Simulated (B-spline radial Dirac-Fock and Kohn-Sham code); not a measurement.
Compton profile of Np

System: the Np atom, [Rn] 5f3 6d2 7s2 (not the ground configuration).

Input file task.json (cfg lists n, l and occupation; rrms is the nuclear radius in fm):

```json
{"items": [{
  "Z": 93,
  "q": 0,
  "cfg": [[1, 0, 2], [2, 0, 2], [2, 1, 6], [3, 0, 2], [3, 1, 6], [3, 2, 10], [4, 0, 2], [4, 1, 6], [4, 2, 10], [4, 3, 14], [5, 0, 2], [5, 1, 6], [5, 2, 10], [5, 3, 3], [6, 0, 2], [6, 1, 6], [6, 2, 2], [7, 0, 2]],
  "A": 237,
  "rrms": 5.7436,
  "do": ["scatter"],
  "s": [0.0, 0.05, 0.1, 0.15, 0.2, 0.25, 0.3, 0.35, 0.4, 0.45, 0.5, 0.6, 0.7, 0.8, 0.9, 1.0, 1.1, 1.2, 1.4, 1.6, 1.8, 2.0, 2.5, 3.0, 3.5, 4.0, 5.0, 6.0],
  "pz": [0, 0.1, 0.15, 0.21, 0.31, 0.44, 0.65, 0.94, 1.4, 2.0, 2.9, 4.2, 6.1, 8.8, 13.0, 19.0, 27.0, 39.0, 57.0, 83.0, 120.0],
  "hv_scatter": [1000, 2000, 8047.8, 10000, 17479.3, 30000, 200000, 1000000]
}]}
```

Launch: `python xray_run.py task.json out`

Method: the impulse approximation on Dirac-Fock orbitals of the configuration average with a finite nucleus. Computed with an atomic code on a B-spline grid. pz is in atomic units of momentum; subshell profiles are per electron, for a selection of subshells; open shells are spread over both j values by their weights.

| pz | J total | J 3p1/2 | J 4s1/2 | J 6p3/2 | J 7s1/2 |
| --- | --- | --- | --- | --- | --- |
| 0 | 14.16 | 0.0334 | 0.113 | 0.428 | 1.77 |
| 0.1 | 13.69 | 0.0334 | 0.113 | 0.428 | 1.55 |
| 0.15 | 13.20 | 0.0334 | 0.113 | 0.428 | 1.31 |
| 0.21 | 12.51 | 0.0334 | 0.113 | 0.427 | 0.987 |
| 0.31 | 11.45 | 0.0334 | 0.113 | 0.422 | 0.517 |
| 0.44 | 10.50 | 0.0334 | 0.112 | 0.406 | 0.182 |
| 0.65 | 9.542 | 0.0334 | 0.110 | 0.353 | 0.0725 |
| 0.94 | 8.229 | 0.0334 | 0.106 | 0.240 | 0.0630 |
| 1.4 | 6.485 | 0.0334 | 0.0988 | 0.0860 | 0.0188 |
| 2 | 5.328 | 0.0334 | 0.0858 | 0.0238 | 0.00506 |
| 2.9 | 4.140 | 0.0333 | 0.0636 | 0.0194 | 0.00367 |
| 4.2 | 2.843 | 0.0329 | 0.0354 | 0.00592 | 0.000707 |
| 6.1 | 2.056 | 0.0314 | 0.0152 | 0.00201 | 0.000473 |
| 8.8 | 1.349 | 0.0268 | 0.0120 | 0.000958 | 9.59e-05 |
| 13 | 0.7060 | 0.0166 | 0.00692 | 0.000206 | 5.56e-05 |
| 19 | 0.3480 | 0.00545 | 0.00139 | 0.000115 | 9.62e-06 |
| 27 | 0.1626 | 0.00141 | 0.00108 | 1.81e-05 | 5.68e-06 |
| 39 | 0.06536 | 0.00118 | 0.000289 | 1.30e-05 | 1.65e-06 |
| 57 | 0.02322 | 0.000613 | 3.91e-05 | 4.94e-06 | < 1e-6 |
| 83 | 0.008167 | 0.000164 | 3.26e-05 | < 1e-6 | < 1e-6 |
| 120 | 0.002787 | 3.26e-05 | 1.53e-05 | < 1e-6 | < 1e-6 |

J(0) = 14.16. The 7s1/2 subshell gives the largest part, 25 %.

Mean momentum ⟨p⟩ by subshell (a.u.): 1s1/2 114, 2s1/2 40.4, 2p1/2 52.3, 2p3/2 41.9, 3s1/2 20.0, 3p1/2 23.8, 3p3/2 20.6, 3d3/2 24.8, 3d5/2 23.8, 4s1/2 10.7, 4p1/2 12.0, 4p3/2 10.7, 4d3/2 12.1, 4d5/2 11.7, 4f5/2 12.8, 4f7/2 12.6, 5s1/2 5.34, 5p1/2 5.75, 5p3/2 5.15, 5d3/2 5.22, 5d5/2 5.05, 5f5/2 3.93, 5f7/2 3.85, 6s1/2 2.31, 6p1/2 2.33, 6p3/2 2.00, 6d3/2 1.43, 6d5/2 1.35, 7s1/2 0.635.
